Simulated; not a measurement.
Results of a calculation; reference values are marked as such.
Species: He+. Configuration: 1s1. Level of theory: scalar-relativistic Kohn-Sham, PBE, spin-unpolarised, spherical densities, finite nucleus; Gaussian nuclear charge, rms radius 1.6755 fm; without spin polarisation the odd electron is poorly described (a radial shooting solver on a logarithmic mesh with Libxc functionals).

Radial electron density D(r) = 4 pi r^2 rho(r):

r (bohr)  D(r) (e/bohr)
0.02916         0.02326
0.03394         0.03092
0.03951         0.04096
0.04637         0.05486
0.05398         0.07209
0.06284         0.09424
0.07316          0.1225
0.08517          0.1581
0.09915          0.2025
0.1154           0.2569
0.1355           0.3262
0.1577           0.4040
0.1836           0.4931
0.2137           0.5918
0.2488           0.6964
0.2896           0.8009
0.3372           0.8973
0.3957           0.9785
0.4606            1.025
0.5363            1.030
0.6243           0.9881
0.7268           0.8978
0.8461           0.7666
0.985            0.6094
1.156            0.4381
1.346            0.2907
1.567            0.1730
1.824           0.09064
2.123           0.04092
2.472           0.01551
2.877          0.004799

D(r) has 1 maximum, at r = 0.507 bohr.

Cost: the run behind this took 0.03 s (wall time) on one thread (processor not recorded).
